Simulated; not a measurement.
A geometry optimisation was started from the structure below. [OH3]+, start shape: trigonal planar.

```xyz
4

O      0.0000     0.0000     0.0000
H      1.0034     0.0000     0.0000
H     -0.5017     0.8689     0.0000
H     -0.5017    -0.8689     0.0000
```
Charge +1, spin multiplicity 1.

Calculation: frozen-core CCSD(T)/def2-TZVP, restricted as run.

After 5 energy evaluations the energy has fallen by 5.70 kJ/mol and the intended bonds are there, in a shape that is trigonal planar. The end point (D3h): first-order saddle, 657i cm⁻¹. The lowest imaginary mode moves mainly H2, H3, H4. The symmetry of the start probably held the run here.
Followed downhill from there, the structure relaxes by a further 7.48 kJ/mol and now the bonds are those of the previous point, in a shape that is pyramidal, angles summing to 337° (now against before: another conformation or arrangement). The end point (C3v): minimum.

Final distances O1–H2 0.981 Å, O1–H3 0.981 Å, O1–H4 0.981 Å; angles at O1 112, 112, 112°.

Bonds are judged by distance (1.2 times the sum of covalent radii, 1.32 for bridging hydrogen, 1.5 where pieces are held stiffly; atoms across a flat four-ring of two O, N, S or halogen bridges, and doubly bridged s-block atoms, are not joined).
